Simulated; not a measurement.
Fr49+, 38 electrons, occupied as [Kr] 4d2 (the NIST ground configuration).

All-electron calculation, scalar-relativistic Kohn-Sham, LDA (Slater exchange, VWN5 correlation), spin-polarised, spherical densities, finite nucleus; open shells are filled with parallel spins first (spin-orbit coupling, left out, can overturn this in heavy ions); Fermi nuclear charge, rms radius 5.6951 fm. Program: a radial shooting solver on a logarithmic mesh with Libxc functionals.

Energy parts (eV):
part                       energy
total                  -612828.60
kinetic                 711560.68
electron-nucleus      -1437924.13
Hartree                 122054.28
exchange-correlation     -8519.43

Orbitals (lengths in bohr, moments of r in powers of bohr; r(90%) holds 90 % of the orbital's charge):
| orbital | occ. | eigenvalue (eV) | <r^4> | r(90%) | <1/r> |
|---|---|---|---|---|---|
| 1s up | 1 | -103745.0 | 2.630e-07 | 0.0273 | 111.2 |
| 1s down | 1 | -103744.8 | 2.630e-07 | 0.0273 | 111.2 |
| 2s up | 1 | -21033.73 | 0.00003683 | 0.0969 | 26.20 |
| 2s down | 1 | -21030.89 | 0.00003683 | 0.0969 | 26.21 |
| 2p up | 3 | -18184.51 | 0.00003179 | 0.0934 | 22.51 |
| 2p down | 3 | -18182.04 | 0.00003179 | 0.0934 | 22.51 |
| 3s up | 1 | -6992.588 | 0.001242 | 0.233 | 9.818 |
| 3s down | 1 | -6990.583 | 0.001241 | 0.233 | 9.820 |
| 3p up | 3 | -6184.224 | 0.001398 | 0.240 | 8.771 |
| 3p down | 3 | -6182.070 | 0.001395 | 0.240 | 8.773 |
| 3d up | 5 | -5442.293 | 0.001041 | 0.224 | 8.188 |
| 3d down | 5 | -5439.622 | 0.001040 | 0.224 | 8.189 |
| 4s up | 1 | -3243.452 | 0.01831 | 0.452 | 4.720 |
| 4s down | 1 | -3236.364 | 0.01833 | 0.452 | 4.719 |
| 4p up | 3 | -2945.318 | 0.02196 | 0.474 | 4.313 |
| 4p down | 3 | -2938.343 | 0.02200 | 0.474 | 4.312 |
| 4d up | 2 | -2651.686 | 0.02241 | 0.479 | 4.032 |
| 4d down | 0 | -2644.686 | 0.02246 | 0.479 | 4.031 |

The highest occupied level is 4d up at -2651.7 eV. Spin moment in Bohr magnetons: 2. Summed over all electrons, <r^2> = 1.747 bohr^2, which gives a Langevin (diamagnetic) susceptibility term of -1.38 x 10^-6 cm^3/mol. The density falls to 0.001 e/bohr^3 at r = 0.88 bohr.

Run time: the calculation behind this took 0.2 s (wall time) on one thread (processor not recorded).
